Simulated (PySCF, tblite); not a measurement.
A database entry of computed molecular properties. Lists by class give the value and the number of equivalent atoms.

```json
{
 "formula": "C5H14OP",
 "smiles": "CC[P@H+](C)COC",
 "charge": 1,
 "multiplicity": 1,
 "geometry_level": "GFN2-xTB",
 "atoms_angstrom": [
  ["C", -2.631, 0.769, 0.772],
  ["C", -2.076, -0.513, 0.155],
  ["P", -0.428, -0.254, -0.573],
  ["C", 0.171, -1.72, -1.428],
  ["C", 0.843, 0.297, 0.614],
  ["O", 1.896, 0.479, -0.296],
  ["C", 3.088, 0.996, 0.277],
  ["H", -2.666, 1.573, 0.04],
  ["H", -2.034, 1.094, 1.621],
  ["H", -3.644, 0.594, 1.125],
  ["H", -2.733, -0.873, -0.641],
  ["H", -1.995, -1.306, 0.904],
  ["H", -0.492, 0.779, -1.48],
  ["H", 0.202, -2.563, -0.737],
  ["H", 1.173, -1.526, -1.811],
  ["H", -0.497, -1.959, -2.256],
  ["H", 1.062, -0.468, 1.376],
  ["H", 0.56, 1.232, 1.12],
  ["H", 3.492, 0.308, 1.025],
  ["H", 2.907, 1.971, 0.736],
  ["H", 3.795, 1.103, -0.542]
 ],
 "electronic_structure_code": "PySCF",
 "results": {
  "GFN2-xTB geometry": {
   "point_group": "C1",
   "rotational_constants_GHz": [3.34, 1.198, 0.942]
  },
  "PBE0/pcSseg-1 ground state and GIAO shieldings, non-relativistic": {
   "homo_eV": -12.03,
   "lumo_eV": -3.71,
   "shift_vs_computed_TMS_C_by_class_ppm": [
    [65.8, 1],
    [63.8, 1],
    [18.8, 1],
    [9.8, 1],
    [4.1, 1]
   ],
   "shift_vs_computed_TMS_H_by_class_ppm": [
    [5.33, 1],
    [4.51, 1],
    [4.11, 1],
    [4.05, 3],
    [2.3, 1],
    [2.26, 1],
    [2.13, 3],
    [1.58, 3]
   ],
   "shielding_other_nuclei_by_class_ppm": [
    ["O", 326.1, 1],
    ["P", 316.6, 1]
   ],
   "charges_hirshfeld_e_by_atom": [-0.1, -0.07, 0.48, -0.12, -0.01, -0.12, -0.02, 0.06, 0.06, 0.08, 0.08, 0.07, 0.05, 0.08, 0.08, 0.09, 0.07, 0.07, 0.06, 0.06, 0.07]
  },
  "GFN2-xTB harmonic vibrations, gas phase": {
   "strongest_ir_bands_cm-1_km_per_mol_modes": [
    [830.1, 41.1, 1],
    [885.3, 109.4, 1],
    [930.3, 35.6, 1],
    [963.7, 64.4, 1],
    [1100.1, 102.4, 1],
    [2434.4, 64.0, 1]
   ],
   "zpe_kcal_per_mol": 112.0
  }
 }
}
```

The zero-point energy, half the sum of the 57 harmonic wavenumbers, equals 39160 cm⁻¹ or 468 kJ/mol. With B = h/(8π²I), that is 505.379 GHz u Å² over I, the principal moments of inertia are 151.3, 421.7 and 536.5 u Å² (most abundant isotopes). The rotational constants make it an asymmetric top with κ = (2B − A − C)/(A − C) = -0.79, nearer the prolate limit (−1).

 NMR classes are plain means over equivalent atoms (diastereotopic ones count apart unless rotation or inversion swaps them), as if these changed places fast; in this geometry the members of some classes differ.

Conformer computed: `[CH3:1][CH2:2][P@H+:3]([CH3:4])[CH2:5][O:6][CH3:7]`: C1–C2–P3–C4 -175°, C2–P3–C5–O6 -176°, P3–C5–O6–C7 177°.

One conformer stands for the species.

Cost: one of the runs behind this, the PBE0/pcSseg-1 NMR shielding run (21 atoms in its input), took 79 s of wall time on one thread (processor not recorded).
